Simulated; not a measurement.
Values are calculated unless marked as measured or tabulated.
Ionisation of neutral hassium, [Rn] 5f14 6d6 7s2, to Hs+, [Rn] 5f14 6d5 7s2, under several functionals. Scalar-relativistic Kohn-Sham, spin-polarised, spherical densities, finite nucleus; open shells are filled with parallel spins first (spin-orbit coupling, left out, can overturn this in heavy ions); a radial shooting solver on a logarithmic mesh with Libxc functionals.

| functional | E(Hs) (hartree) | Exc (hartree) | IE (eV) | -e(HOMO) (eV) | <r> HOMO (bohr) | IE error (eV) |
|---|---|---|---|---|---|---|
| MS2 meta-GGA | -42524.8252 | -633.6004 | 7.994 | 3.924 | 2.141 | +0.394 |
| LDA (Slater exchange, Perdew-Wang correlation) | -42505.1633 | -616.6561 | 8.431 | 4.277 | 2.140 | +0.831 |
| PBEsol | -42515.7204 | -627.0697 | 8.023 | 3.927 | 2.145 | +0.423 |
| TASK exchange with Perdew-Wang LDA correlation | -42528.8153 | -631.3774 | 6.860 | 2.982 | 2.153 | -0.740 |
| RPBE | -42526.3718 | -637.6174 | 7.792 | 3.736 | 2.159 | +0.192 |
| r2SCAN | -42530.6202 | -636.1796 | 7.530 | 3.533 | 2.168 | -0.070 |
| Wu-Cohen GGA | -42522.7344 | -633.9470 | 8.076 | 3.966 | 2.139 | +0.476 |
| BLYP | -42526.7718 | -637.9179 | 8.045 | 3.908 | 2.161 | +0.445 |
| LDA (Slater exchange, VWN5 correlation) | -42505.2083 | -616.7015 | 8.426 | 4.272 | 2.139 | +0.826 |

NIST Atomic Spectra Database: 7.6 eV (semi-empirical). Closest: r2SCAN. The Delta-SCF values span 1.57 eV, the total energies 25.46 hartree. The highest occupied level is 6d. Open shells are spherical and high-spin; term and fine-structure splittings are not resolved. Spin-orbit splitting is averaged out at the scalar-relativistic level.

Cost: 18 timed runs behind this took 0.3 to 0.36 s of wall time each (median 0.35 s), on one thread (processor not recorded).
